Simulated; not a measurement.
Results of a calculation; reference values are marked as such.
All-electron atom: Ne4.25+ in [He] 2s2 2p(up 1, down 0.75) (fractional occupations, a model configuration). Code: a radial shooting solver on a logarithmic mesh with Libxc functionals. Model: scalar-relativistic Kohn-Sham, SCAN, spin-polarised, spherical densities, finite nucleus; meta-GGA in the generalised Kohn-Sham scheme; Fermi nuclear charge, rms radius 3.0055 fm.

Radial electron density D(r) = 4 pi r^2 rho(r):

| r (bohr) | D(r) (e/bohr) | spin D(r) |
|---|---|---|
| 0.006127 | 0.2696 | 0.00000144 |
| 0.007483 | 0.3911 | 0.00000247 |
| 0.009067 | 0.5557 | 0.00000428 |
| 0.01107 | 0.7955 | 0.00000788 |
| 0.01353 | 1.129 | 0.0000150 |
| 0.01652 | 1.585 | 0.0000295 |
| 0.02018 | 2.195 | 0.0000590 |
| 0.02445 | 2.956 | 0.000116 |
| 0.02986 | 3.954 | 0.000238 |
| 0.03648 | 5.165 | 0.000485 |
| 0.04455 | 6.555 | 0.000985 |
| 0.05441 | 8.030 | 0.00198 |
| 0.06593 | 9.372 | 0.00380 |
| 0.08053 | 10.47 | 0.00735 |
| 0.09836 | 10.98 | 0.0138 |
| 0.1201 | 10.69 | 0.0253 |
| 0.1456 | 9.608 | 0.0434 |
| 0.1778 | 7.832 | 0.0727 |
| 0.2172 | 5.882 | 0.116 |
| 0.2652 | 4.386 | 0.173 |
| 0.324 | 3.805 | 0.240 |
| 0.3925 | 4.114 | 0.302 |
| 0.4794 | 4.846 | 0.345 |
| 0.5856 | 5.247 | 0.344 |
| 0.7153 | 4.790 | 0.291 |
| 0.8736 | 3.534 | 0.203 |
| 1.059 | 2.090 | 0.116 |
| 1.293 | 0.9094 | 0.0490 |
| 1.579 | 0.2810 | 0.0150 |
| 1.929 | 0.05789 | 0.00310 |
| 2.356 | 0.007393 | 0.000402 |

D(r) has 2 maxima, at r = 0.102, 0.586 bohr, and minima at 0.329 bohr, inside which lie 2.18 electrons.

Cost: the calculation behind this took 0.08 s of wall time on one thread (processor not recorded).
